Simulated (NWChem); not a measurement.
```csv
,SMILES,formula,geometry optimised at
A,[F][Pb][F],"PbF2, singlet",PBE0/def2-SVP
B,[Zn]=[O],ZnO,PBE0/def2-SVP
C,[F][Rb],RbF,PBE-D3(BJ)/def2-SVP
D,Oc1cccs1,C4H4OS,PBE0/def2-SVP
```

Question: Rank by static isotropic polarisability, lowest first, as NWChem gives it at PBE0/def2-SVP; def2 core potentials past Kr. Flexible species stand in one conformer each, which need not be the lowest.

Answer: C (22.7 bohr³), B (27.5 bohr³), A (30.1 bohr³), D (54.9 bohr³)
